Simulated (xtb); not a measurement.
C₄H₇FO, SMILES COC1(F)CC1. All values are semi-empirical tight-binding results from xtb (GFN2-xTB unless named), good for trends rather than for accurate numbers. Geometry: GFN2-xTB. The values are those of a single conformer.

Optimised geometry:

Bonded distances (Å): C1–O2 1.423, C1–H7 1.094, C1–H8 1.087, C1–H9 1.093, O2–C3 1.359, C3–F4 1.382, C3–C5 1.497, C3–C6 1.488, C5–C6 1.512, C5–H10 1.079, C5–H11 1.079, C6–H12 1.078, C6–H13 1.078. Bond angles (°): O2–C1–H7 110.9, O2–C1–H8 105.9, O2–C1–H9 110.8, H7–C1–H8 110.0, H7–C1–H9 109.4, H8–C1–H9 109.8, C1–O2–C3 114.4, O2–C3–F4 111.7, O2–C3–C5 123.4, O2–C3–C6 120.7, F4–C3–C5 115.2, F4–C3–C6 116.4, C5–C3–C6 60.9, C3–C5–C6 59.3, C3–C5–H10 117.7, C3–C5–H11 117.8, C6–C5–H10 118.1, C6–C5–H11 118.1, H10–C5–H11 114.8, C3–C6–C5 59.9, C3–C6–H12 117.1, C3–C6–H13 117.4, C5–C6–H12 118.4, C5–C6–H13 118.2, H12–C6–H13 114.9.

- orbital gap = 9.20 eV
- dipole moment = 2.21 D
- zero-point energy = 64.7 kcal/mol
- G − E(el) at 298.15 K (modified RRHO) = 45.9 kcal/mol
- static polarisability (D4 model) = 52.0 bohr³
- solvation energy, GFN2-xTB/ALPB(water) = -3.2 kcal/mol
- solvation energy, GFN2-xTB/ALPB(acetonitrile) = -4.9 kcal/mol

Computed IR lines (harmonic; lines under 4 % of the strongest left out, lines within 3 cm⁻¹ merged):
ν (cm⁻¹): 109 (w), 324 (w), 461 (m), 565 (w), 734 (m), 871 (s), 900 (w), 992 (s), 1015 (w), 1049 (m), 1065 (w), 1097 (s), 1126 (m), 1145 (s), 1192 (vs), 1365 (s), 1459 (w), 1469 (s), 1476 (m), 2942 (m), 2965 (m), 3041 (w), 3096 (w), 3104 (w), 3129 (m) (against the strongest line: vs over 80 %, s over 45 %, m over 15 %, w over 4 %, vw less)

Computed atomic charges and the Wiberg bond orders between heavy atoms:
charges (e) C1 0.03, O2 -0.30, C3 0.31, F4 -0.27, C5 -0.09, C6 -0.09, H7 0.04, H8 0.07, H9 0.05, H10 0.06, H11 0.05, H12 0.06, H13 0.07. Bond orders C1–O2 0.96, O2–C3 1.03, C3–F4 0.89, C3–C5 0.95, C3–C6 0.96, C5–C6 0.96.
